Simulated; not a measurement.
Correlation energies from several functionals, in hartree. Species: O+ [He] 2s2 2p3; Mo+ [Kr] 4d5; Ag32+ [Ne] 3s2 3p3; At2+ [Hg] 6p3; Fr+ [Rn]. All-electron calculation, non-relativistic Kohn-Sham, r2SCAN, spin-polarised, spherical densities, point nucleus; meta-GGA in the generalised Kohn-Sham scheme. Program: a radial shooting solver on a logarithmic mesh with Libxc functionals. Every spin shell is full or empty, so the densities are truly spherical. Functionals are evaluated on that one density, not self-consistently.

PW92: O+ -0.45932; Mo+ -3.7995; Ag32+ -1.7250; At2+ -8.7633; Fr+ -9.0605
PZ: O+ -0.45221; Mo+ -3.7920; Ag32+ -1.7189; At2+ -8.7698; Fr+ -9.0712
Chachiyo: O+ -0.44424; Mo+ -3.7433; Ag32+ -1.7012; At2+ -8.6689; Fr+ -8.9640
PBE: O+ -0.18826; Mo+ -2.0767; Ag32+ -0.64783; At2+ -5.1665; Fr+ -5.3635
PBEsol: O+ -0.22664; Mo+ -2.3603; Ag32+ -0.77487; At2+ -5.7788; Fr+ -5.9951
PW91: O+ -0.20931; Mo+ -2.2497; Ag32+ -0.77352; At2+ -5.5439; Fr+ -5.7503
AM05: O+ -0.41019; Mo+ -3.5290; Ag32+ -1.5710; At2+ -8.2698; Fr+ -8.5490
TPSS: O+ -0.19352; Mo+ -2.0759; Ag32+ -0.65494; At2+ -5.1622; Fr+ -5.3611
revTPSS: O+ -0.20125; Mo+ -2.1024; Ag32+ -0.66338; At2+ -5.2040; Fr+ -5.4055
SCAN: O+ -0.18903; Mo+ -2.0712; Ag32+ -0.66834; At2+ -5.1891; Fr+ -5.3786
r2SCAN: O+ -0.19026; Mo+ -2.0857; Ag32+ -0.67503; At2+ -5.2075; Fr+ -5.3989
B95: O+ -0.20804; Mo+ -2.5011; Ag32+ -0.98381; At2+ -6.4285; Fr+ -6.6685
Tao-Mo: O+ -0.16180; Mo+ -1.9950; Ag32+ -0.60513; At2+ -5.0526; Fr+ -5.2448

Run times: 5 timed runs behind this needed 0.09 to 0.3 s of wall time each (median 0.19 s), on one thread (processor not recorded).
